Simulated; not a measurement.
Consider the formal exchange of groups at the Si–C bond: `C[SiH]1CCO1` + `NS` → `S[SiH]1CCO1` + CH₃NH₂.

Isolated molecules relaxed with PBE0-D4/def2-TZVP; ΔE leaves out vibrations. CCSD(T)/CBS is the MP2 limit (def2-TZVPP, def2-QZVPP) plus CCSD(T) − MP2 in def2-TZVPP, frozen cores. This one scheme is used for every species. DFT in def2-TZVPP. Each species was taken in one conformer, which may not be the lowest.

(1) Is it downhill or uphill in electronic energy at CCSD(T)/CBS, and by how much? (Best estimate.)

(2) What do these levels give: ωB97X-V, HF/def2-TZVPP, SCS-MP2/def2-TZVPP, HF/def2-QZVPP, MP2/def2-QZVPP, HF/CBS(def2)? (Estimate.)

Largest T1 diagnostic among the species: 0.012.

## Answers

(1) The program gave: Downhill: ΔE = -85.8 kJ/mol.

(2) Computed: ωB97X-V -81.3, HF/def2-TZVPP -86.6, SCS-MP2/def2-TZVPP -86.9, HF/def2-QZVPP -85.9, MP2/def2-QZVPP -88.8, HF/CBS(def2) -85.8 kJ/mol.

Wall times of runs on species here: CCSD(T)/def2-TZVPP single point (4 runs), 2.4 s to 3.7 min each. They ran on 2 to 4 threads of various AMD EPYC, Arm Neoverse and Intel Xeon processors (where recorded). Some shared hosts; development build.
